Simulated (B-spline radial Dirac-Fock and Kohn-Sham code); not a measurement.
X-ray lines that fill the 2p1/2 vacancy in Sg⁺

System: Sg⁺, configuration [Rn] 5f14 6d3 7s2 (predicted ground configuration).

The run's input, task.json:

```json
{"items": [{
  "Z": 106,
  "q": 1,
  "cfg": [[1, 0, 2], [2, 0, 2], [2, 1, 6], [3, 0, 2], [3, 1, 6], [3, 2, 10], [4, 0, 2], [4, 1, 6], [4, 2, 10], [4, 3, 14], [5, 0, 2], [5, 1, 6], [5, 2, 10], [5, 3, 14], [6, 0, 2], [6, 1, 6], [6, 2, 3], [7, 0, 2]],
  "A": 269,
  "rrms": 5.9666,
  "do": ["binding", "quiet", "decay"],
  "holes": ["K", "L1", "L2", "L3", "M1", "M2", "M3", "M4", "M5", "N1", "N2", "N3", "N4", "N5", "N6", "N7"]
}]}
```

Command: `python xray_run.py task.json out`

Calculated with an atomic code on a B-spline grid, using independent-particle rates on relativistic LDA orbitals of the hole state (multipoles up to L = 3, Coulomb Auger matrix elements, transition energies from Dirac-Fock).

| line | multipole | energy (eV) | width (meV) | share (%) |
| --- | --- | --- | --- | --- |
| L2-L3 | M1 | 7869.1 | 2.63 | 0.0306 |
| Lη (L2-M1) | E1 | 23058.1 | 188 | 2.19 |
| L2-M3 | E2 | 25426.5 | 12.3 | 0.143 |
| Lβ1 (L2-M4) | E1 | 26150.7 | 6300 | 73.4 |
| Lγ5 (L2-N1) | E1 | 29341.1 | 54.1 | 0.630 |
| L2-N3 | E2 | 30097.5 | 4.13 | 0.0480 |
| Lγ1 (L2-N4) | E1 | 30447.0 | 1600 | 18.6 |
| L2-N6 | E2 | 30998.6 | 13.9 | 0.161 |
| L2-O1 | E1 | 31184.3 | 15.8 | 0.184 |
| Lγ6 (L2-O4) | E1 | 31568.3 | 378 | 4.41 |
| L2-P1 | E1 | 31691.6 | 3.47 | 0.0404 |
| L2-O6 | E2 | 31755.7 | 2.60 | 0.0302 |
| L2-P4 | E1 | 31786.5 | 11.0 | 0.128 |

The listed lines hold 99.9 % of the radiative rate. The radiative width is 8.59 eV in the length form and 8.84 eV in the velocity form; the two differ because the transition energies are not eigenvalue differences of the potential that gave the orbitals.
